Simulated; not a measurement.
The same ligand exchange along the group F, Cl, Br.

Computed with an electronic-structure code on PBE0-D4/def2-TZVP structures; ΔE is electronic, products minus reactants. CBS: MP2 limit from def2 TZ/QZ plus the TZ coupled-cluster correction, frozen cores. This one scheme is used for every species. DFT in def2-TZVPP. For Br outer-core shells are correlated without core-valence functions, which leaves a few kJ/mol of doubt a bond. Scalar relativity is left out up to krypton. One conformer a species, not always the lowest.

```csv
reaction,CCSD(T)/CBS(def2) (kJ/mol)
`C=N[SiH2]F` + `B1CN1` → `C=N[SiH2]N1BC1` + H–F,?
`C=N[SiH2]Cl` + `B1CN1` → `C=N[SiH2]N1BC1` + HCl,27
`C=N[SiH2]Br` + `B1CN1` → `C=N[SiH2]N1BC1` + HBr,15
```

**Question.** Fill in the missing values. (An estimate is asked.)

**Answer.** The calculation gave: `C=N[SiH2]F` + `B1CN1` → `C=N[SiH2]N1BC1` + H–F: +61.4 kJ/mol.

Largest T1 diagnostic: 0.014, for `C=N[SiH2]N1BC1`.

Wall times of runs on species here: PBE0-D4/def2-TZVP vibrational analysis (7 runs), 1.2 s to 2 min each. They ran on 2 to 4 threads of various AMD EPYC, Arm Neoverse and Intel Xeon processors (where recorded). Some shared hosts; development build.
